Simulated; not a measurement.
The numbers below are computed, except where a source is named.
All-electron atom: Ts0.9+ in [Rn] 5f14 6d10 7s2 7p(up 3, down 1.1) (fractional occupations, a model configuration).

Level of theory: scalar-relativistic Kohn-Sham, r2SCAN, spin-polarised, spherical densities, finite nucleus; meta-GGA in the generalised Kohn-Sham scheme; Fermi nuclear charge, rms radius 6.13 fm (estimated from 0.836 A^(1/3) + 0.57 fm) (a radial shooting solver on a logarithmic mesh with Libxc functionals).

Energy parts (hartree):
| part | energy |
|---|---|
| total | -52895.4275 |
| kinetic | 73115.3097 |
| electron-nucleus | -143702.8725 |
| Hartree | 18434.0979 |
| exchange-correlation | -741.9625 |

Orbitals (lengths in bohr, moments of r in powers of bohr; <r^-3> diverges for s and p1/2; r(max) is where P^2 peaks):
orbital,occ.,eigenvalue (hartree),r(max),<r^-3>
1s up,1,-7992.833,0.004615,-
1s down,1,-7992.832,0.004615,-
2s up,1,-1667.543,0.03126,-
2s down,1,-1667.542,0.03126,-
2p up,3,-1208.760,0.02995,144600
2p down,3,-1208.759,0.02995,144600
3s up,1,-453.2513,0.09146,-
3s down,1,-453.2508,0.09146,-
3p up,3,-331.4411,0.1017,38900
3p down,3,-331.4407,0.1017,38890
3d up,5,-264.2935,0.08485,3162
3d down,5,-264.2930,0.08485,3162
4s up,1,-133.4320,0.2033,-
4s down,1,-133.4312,0.2033,-
4p up,3,-94.05840,0.2316,11540
4p down,3,-94.05762,0.2316,11540
4d up,5,-68.47103,0.2349,891.0
4d down,5,-68.47016,0.2349,891.0
4f up,7,-45.66309,0.1975,208.4
4f down,7,-45.66223,0.1975,208.4
5s up,1,-36.78432,0.4040,-
5s down,1,-36.78190,0.4040,-
5p up,3,-23.62146,0.4686,3374
5p down,3,-23.61967,0.4686,3374
5d up,5,-14.10910,0.5134,235.6
5d down,5,-14.10709,0.5134,235.6
6s up,1,-7.94290,0.7851,-
6s down,1,-7.93754,0.7851,-
5f up,7,-5.50013,0.5549,43.09
5f down,7,-5.49735,0.5548,43.10
6p up,3,-4.14199,0.9547,763.1
6p down,3,-4.13987,0.9551,761.8
6d up,5,-1.45262,1.179,37.17
6d down,5,-1.44495,1.178,37.62
7s up,1,-1.21314,1.683,-
7s down,1,-1.17251,1.665,-
7p up,3,-0.49808,2.324,91.73
7p down,1.1,-0.43277,2.317,91.39

The highest occupied level is 7p down at -11.776 eV. The spin density at the nucleus is -269.9 e/bohr^3 (1s -8.0, 2s 5.2, 3s 4.3, 4s 2.3, 5s 3.4, 6s 6.4, 7s -283.4). The electron density at the nucleus is 6.515e+07 e/bohr^3 (large components only).

The run behind this took 0.43 s of wall time on one thread (processor not recorded).
